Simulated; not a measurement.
Reactions of `C[SiH](F)N[SiH2]F`.

Isolated molecules relaxed with PBE0-D4/def2-TZVP; ΔE leaves out vibrations. CCSD(T)/CBS adds triple-zeta CCSD(T) − MP2 to the extrapolated MP2 energy (def2 sets, frozen cores). This one scheme is used for every species, atoms too. For atomizations the MP2-based limit and the directly extrapolated one differ by several kJ/mol either way, and by 10 to 25 for some Ge, Se and Sn compounds, so smaller differences from it don't rank the levels. DFT in def2-TZVPP. Open shells (•) are unrestricted, without spin–orbit coupling. Spin–orbit coupling would lower the free atoms: a little for C, F, Si. Elements past krypton have def2 core potentials. For Sn outer-core shells are correlated without core-valence functions, so the limit isn't a true one: a few kJ/mol of doubt a bond, and 10 to 20 or more in all where bonds break to atoms. One conformer a species, not always the lowest.

```csv
reaction,B2PLYP (kcal/mol),ωB97X-V (kcal/mol),ωB97M-V (kcal/mol),PBE0-D4 (kcal/mol),CCSD(T)/CBS(def2) (kcal/mol)
`C[SiH](F)N[SiH2]F` + `F[CH]([SiH3])[SnH3]` → `F[SiH2][CH](F)[SnH3]` + `C[SiH](F)N[SiH3]`,5.5,5.1,5.3,5.4,5.4
`C[SiH](F)N[SiH2]F` + `N[SiH3]` → `C[SiH](F)N[SiH3]` + `N[SiH2]F`,-0.8,-1.0,-1.0,-1.1,-1.0
`C[SiH](F)N[SiH2]F` + `F[SiH](F)N[SiH](Cl)Cl` → `C[SiH](F)N[SiH](Cl)Cl` + `F[SiH2]N[SiH](F)F`,-0.4,-0.5,-0.4,-0.6,-0.5
`C[SiH](F)N[SiH2]F` + `O=C1CO1` → `C[SiH](F)N[SiH3]` + `O=C1OC1F`,54.2,51.8,52.9,51.0,55.3
`C[SiH](F)N[SiH2]F` → C• + 2 F• + 7 H• + N• + 2 Si•,1162.3,1179.9,1178.2,1163.1,1178.8
`C[SiH](F)N[SiH2]F` → `CN([SiH2]F)[SiH2]F`,22.8,22.2,23.2,22.9,22.9
`C[SiH](F)N[SiH2]F` + `CC(O)S` → `OC(S)[SiH2]F` + `CN[SiH](C)F`,31.0,30.2,30.7,29.2,31.8
`C[SiH](F)N[SiH2]F` + `O[SiH2]F` → `C[SiH2]F` + `O[SiH](F)N[SiH2]F`,0.0,0.0,0.0,-0.2,-0.1
`C[SiH](F)N[SiH2]F` + `O[SiH](O)O[SiH](F)F` → `F[SiH2]O[SiH](F)F` + `C[SiH](F)N[SiH](O)O`,2.0,2.0,1.9,2.1,1.9
`C[SiH](F)N[SiH2]F` + `C[SiH2][SiH](O)F` → `O[SiH](F)N[SiH2]F` + `C[SiH2][SiH](C)F`,-0.2,-0.1,-0.2,-0.5,-0.6
```

Largest T1 diagnostic: 0.017, for `O=C1CO1`.

Wall-clock times of runs on species here (6 to 15 atoms): PBE0-D4/def2-TZVPP single point (23 runs), 0.6 to 11 s each on 2 to 4 threads, plus one NVIDIA H100 GPU for 7 of the runs; PBE0-D4/def2-TZVP vibrational analysis (15 runs), 15 s to 6.5 min each on 2 to 4 threads, plus one NVIDIA H100 GPU for 2 of the runs. They ran on various AMD EPYC, Arm Neoverse and Intel Xeon processors (where recorded). Some hosts and some GPUs were shared, and the program was a development build.
